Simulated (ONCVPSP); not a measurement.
LDA (Perdew-Wang 92) ONCV dataset for nobelium (No), scalar-relativistic all-electron reference.

nobelium (No), optimised norm-conserving Vanderbilt (ONCV), made with ONCVPSP 4.0.1 (LDA (Perdew-Wang 92), scalar-relativistic). Core [Xe] 4f14 5d10 5f14, reference 6s2 6p6 7s1 7p1. Waves: 6s+7s: rc 1.85 bohr, ncon 4, nbas 8, qcut 5 1/bohr, 2 projectors; 6p+7p: rc 2.52 bohr, ncon 5, nbas 9, qcut 5.4 1/bohr, 2 projectors; d scattering state at 0.12 Ha: rc 2.85 bohr, ncon 4, nbas 7, qcut 3.9 1/bohr, 2 projectors, debl 3.9 Ha. Local part: polynomial inside 1.75 bohr (lpopt 4, dvloc0 6 Ha). Core correction: Teter function, fcfact 4.75, rcfact 1.15.

In the d channel the program set the typed energies aside and used 0.050, 3.950 Ha.

- Cutoffs needed: 12 Ha and 46 Ha (the cutoffs (Ha) at which the residual kinetic energy of the hardest occupied pseudo-wave falls to 1 and 0.1 mHa per electron)
- Ghost test: no bound ghost flagged; no localised positive-energy state flagged
- Largest excitation error: +37 meV (all-electron minus pseudo) for 6s2 6p6 7s0 7p0, out of 4 test configurations
- rms error of d²Exc/dni dnj: 10.60 mHa without and 4.79 mHa with the model core

Cost: the ONCVPSP run behind this took 9.3 s of wall time on one thread (processor not recorded).
